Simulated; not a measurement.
Computed with an electronic-structure code on PBE0-D4/def2-TZVP structures; ΔE is electronic, products minus reactants. CCSD(T)/CBS is the MP2 limit (def2-TZVPP, def2-QZVPP) plus CCSD(T) − MP2 in def2-TZVPP, frozen cores. This one scheme is used for every species. Functionals use def2-TZVPP. B3LYP here is the variant with VWN-RPA as its local correlation; programs differ in this. For Ga outer-core shells are correlated without core-valence functions, which leaves a few kJ/mol of doubt a bond. Scalar relativity is left out up to krypton. One conformer a species, not always the lowest.

Consider the ligand exchange at a Ga–C bond: `[CH3][Ga]([SH])[CH2]F` + H–F → `[CH3][Ga]([F])[SH]` + fluoromethane.

CCSD(T)/CBS gives -116.9 kJ/mol.

(1) Another level gave -133.0 kJ/mol. Which?
A. B3LYP/def2-TZVPP
B. SCS-MP2/def2-TZVPP
C. MP2/def2-TZVPP
D. PBE0-D4/def2-TZVPP

Largest T1 diagnostic among the species: 0.013.

Answers

(1) A. B3LYP -133.0, PBE0-D4 -117.3, MP2/def2-TZVPP -121.5, SCS-MP2/def2-TZVPP -128.5 kJ/mol.

In def2-TZVPP, CCSD(T) changes the Hartree–Fock value by +28.6 kJ/mol (the triples alone add +2.6 kJ/mol) and MP2 changes it by +28.7 kJ/mol. The D4 term adds +7.5 kJ/mol with B3LYP and +4.3 kJ/mol with PBE0; it sums over pairs of atoms, weighted by their polarisabilities, and B3LYP, whose exchange is more repulsive, gets the larger term.

CCSD(T)/CBS has its own doubt, a few kJ/mol and more with outer-core shells, so smaller differences from it don't rank the levels.

Wall-clock times of runs on species here (2 to 11 atoms): PBE0-D4/def2-TZVPP single point (4 runs), 0.15 to 3.7 s each; CCSD(T)/def2-TZVPP single point (4 runs), 0.25 s to 4.8 min each. They ran on 2 to 4 threads of Arm Neoverse V1 or Arm Neoverse V2 (where recorded). Some hosts were shared, so the times are rough. The program was a development build.
